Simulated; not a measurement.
An input meant for CH₃F₃Sn⁻, that is SnMeF3 with one electron more (charge -1, doublet; atoms displaced at random, 0.15 Å in each coordinate).

```yaml
crystal:
  periodic: [false, false, false]
  atoms:
    - {symbol: C, position_ang: [-0.144496, 0.180128, 1.272917]}
    - {symbol: F, position_ang: [1.757618, -0.320693, -1.426710]}
    - {symbol: F, position_ang: [-0.851617, 1.704902, -1.712696]}
    - {symbol: F, position_ang: [-0.988067, -1.340801, -1.723302]}
    - {symbol: Sn, position_ang: [-0.024289, 0.166482, -1.107271]}
    - {symbol: H, position_ang: [-0.921643, 0.174423, 2.050046]}
    - {symbol: H, position_ang: [0.333750, 0.864718, 1.847780]}
    - {symbol: H, position_ang: [0.601819, -1.001405, 1.589035]}
basis:
  gaussian: {orbitals: def2-SVP}
total_charge: -1
magnetization: {spin_polarized: true, initial_magnetization: 1}
hamiltonian: {xc: {name: HF}}
correlation: {method: mp2, frozen_orbitals: {C: 9}}
```

```sh
$ dft run in.yaml --threads 2 --pin off --events-out ev --progress --plain --max-ram 4352MiB
```

Shortened log:

```
Functional definition: HF
Error: "frozen_orbitals" has no count for F
```

In this input frozen orbitals are typed for one element alone, and the program wants a count for each (the count typed has to fit that element's core, too). The program refused the input.

Run time: the calculation behind this (8 atoms in its input) lasted 0.05 s of wall time on 2 threads of Intel Xeon Platinum 8488C. The host was shared, so the time is rough. The program was a development build.
